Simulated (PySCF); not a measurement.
C3H10N, charge +1, singlet, geometry from GFN2-xTB.

PySCF was given this input:
```python
from pyscf import gto, scf, mp

mol = gto.M(
    atom='''
C    -0.397256   -1.285153    0.579410
C     0.095483    0.133419    0.369389
C    -0.993370    1.069881   -0.117116
N     1.191058    0.101555   -0.675983
H    -0.844697   -1.684439   -0.327772
H     0.405057   -1.944118    0.902023
H    -1.158536   -1.295240    1.353561
H     0.544879    0.518994    1.288451
H    -0.611981    2.073838   -0.286329
H    -1.775028    1.140299    0.633226
H    -1.448601    0.701372   -1.033400
H     0.800550   -0.258096   -1.557797
H     1.958476   -0.516711   -0.384243
H     1.563341    1.044327   -0.845936
''',
    basis='6-31g**',
    charge=1,
    spin=0,
    verbose=3,
)

mf = scf.RHF(mol)
mf.kernel()

pt = mp.MP2(mf)
pt.kernel()
print('E(MP2) = %.10f' % pt.e_tot)
```

**Question.** What does this run give for the nuclear repulsion energy, MP2 correlation energy, SCF-reference HOMO energy, SCF-reference Mulliken (on the basis functions themselves) charges in atom order, total energy?

**Answer.** 
- nuclear repulsion energy = 144.4099 Eh
- MP2 correlation energy = -0.6231 Eh
- SCF-reference HOMO energy = -18.45 eV
- SCF-reference Mulliken (on the basis functions themselves) charges in atom order = C1 -0.35, C2 -0.06, C3 -0.35, N4 -0.63, H5 0.15, H6 0.15, H7 0.20, H8 0.21, H9 0.15, H10 0.20, H11 0.15, H12 0.39, H13 0.40, H14 0.40
- total energy = -174.3010 Eh
